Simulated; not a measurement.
Input and output for C3H9Cl2NOZr (`CC[N](C)[Zr]([OH])([Cl])[Cl]`).

```yaml
crystal:
  periodic: [false, false, false]
  atoms:
    - {symbol: C, position_ang: [1.816751, 0.085504, -1.252253]}
    - {symbol: C, position_ang: [1.262677, -0.102002, 0.151269]}
    - {symbol: N, position_ang: [-0.170615, -0.301900, 0.194103]}
    - {symbol: C, position_ang: [-0.642626, -1.555938, -0.355028]}
    - {symbol: Zr, position_ang: [-1.642959, 0.827806, 0.910349]}
    - {symbol: O, position_ang: [-0.823221, 2.406173, 1.585651]}
    - {symbol: Cl, position_ang: [-3.137567, 1.269818, -0.879836]}
    - {symbol: Cl, position_ang: [-2.744624, -0.420621, 2.602700]}
    - {symbol: H, position_ang: [1.654073, -0.796323, -1.874910]}
    - {symbol: H, position_ang: [2.893492, 0.265059, -1.210491]}
    - {symbol: H, position_ang: [1.344370, 0.939777, -1.742120]}
    - {symbol: H, position_ang: [1.759381, -0.956785, 0.633188]}
    - {symbol: H, position_ang: [1.499806, 0.778635, 0.754691]}
    - {symbol: H, position_ang: [-1.728751, -1.654839, -0.222537]}
    - {symbol: H, position_ang: [-0.451562, -1.640296, -1.430273]}
    - {symbol: H, position_ang: [-0.182720, -2.411211, 0.156130]}
    - {symbol: H, position_ang: [-0.705894, 3.267141, 1.979367]}
basis:
  gaussian: {orbitals: def2-TZVP, final_grid: {core_spheres: 20, valence_spheres: 16, degree: 47}, nuclear_model: gaussian}
hamiltonian: {xc: {name: HSE06}}
```

```sh
$ dft run in.yaml --threads 4 --pin off --events-out ev --progress --plain --max-ram 46080MiB --backend cuda --devices 0, --max-vram 37GiB
```

It prints (some lines left out):

```
Functional definition: HSE06
2177 factors; their error is unknown
148 factors; integrals over basis functions are off by at most 5.6e-7 eV
mean field evaluation 1: about -33095.5825 eV, gradient 9.6e1 eV
mean field evaluation 2: about -32991.0805 eV, gradient 2.4e2 eV
mean field evaluation 4: about -33113.4055 eV, gradient 1.8e1 eV
mean field evaluation 8: about -33114.1773 eV, gradient 2.8e-1 eV
mean field evaluation 16: about -33114.2662 eV, gradient 3.7e-4 eV
mean field -33114.26618552 eV, -1216.9268366622 hartree, gradient 4.5e-5 eV, S^2 0.000000; 0 other end points of the search recorded, 0 dependent functions left out
reference -33114.26626084 eV, -1216.9268394299 hartree; 44, 44 occupied and 279, 279 virtual orbitals, 2177 factors
Total energy: -33114.26626084 eV, -1216.9268394299 hartree
```

Run time 4.3 s (4 threads of an AMD EPYC 7R13 on a shared host and a share of an NVIDIA H100 80 GB); peak host memory 0.97 GiB.
